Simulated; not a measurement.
Consider the ligand exchange at the Si–C bond: `O[C@@H](F)[Si@H](O)F` + NH₃ → `N[SiH](O)F` + `OCF`.

Program: an electronic-structure code. Geometries: PBE0-D4/def2-TZVP. ΔE: electronic, gas phase. CCSD(T)/CBS adds triple-zeta CCSD(T) − MP2 to the extrapolated MP2 energy (def2 sets, frozen cores). This one scheme is used for every species. DFT in def2-TZVPP. Each species was taken in one conformer, which may not be the lowest.

| level | ΔE (kJ/mol) |
| --- | --- |
| revPBE-D4 | -85.3 |
| r2SCAN0 | -104.2 |
| HF/def2-TZVPP | -121.1 |
| HF/CBS(def2) | -122.1 |

(1) What does CCSD(T)/CBS give? (Best estimate.)

Largest T1 diagnostic among the species: 0.012.

Results:

(1) The program gave: -100.4 kJ/mol. The listed levels differ from it by 15.1, -3.8, -20.7, -21.7 kJ/mol.

From PBE to PBE0 (25 % exact exchange), in def2-TZVPP and without D4, ΔE moves by −9.1 kJ/mol. The D4 term adds +4.2 kJ/mol with B3LYP and +2.5 kJ/mol with PBE0; it sums over pairs of atoms, weighted by their polarisabilities, and B3LYP, whose exchange is more repulsive, gets the larger term. At CCSD(T), def2-SVP lies +5.1 kJ/mol from the extrapolated value and def2-TZVPP −0.7 kJ/mol.

B3LYP here is the variant with VWN-RPA as its local correlation; programs differ in this.

CCSD(T)/CBS has its own doubt, a few kJ/mol and more with outer-core shells, so smaller differences from it don't rank the levels.

Wall times of runs on species here (4 to 10 atoms): revPBE-D4/def2-TZVPP single point (4 runs), 0.56 to 3.2 s each; PBE0-D4/def2-TZVP vibrational analysis (4 runs), 7.5 s to 1.9 min each. They ran on 2 to 4 threads of AMD EPYC 7R13 (where recorded). Some hosts were shared, and the program was a development build.
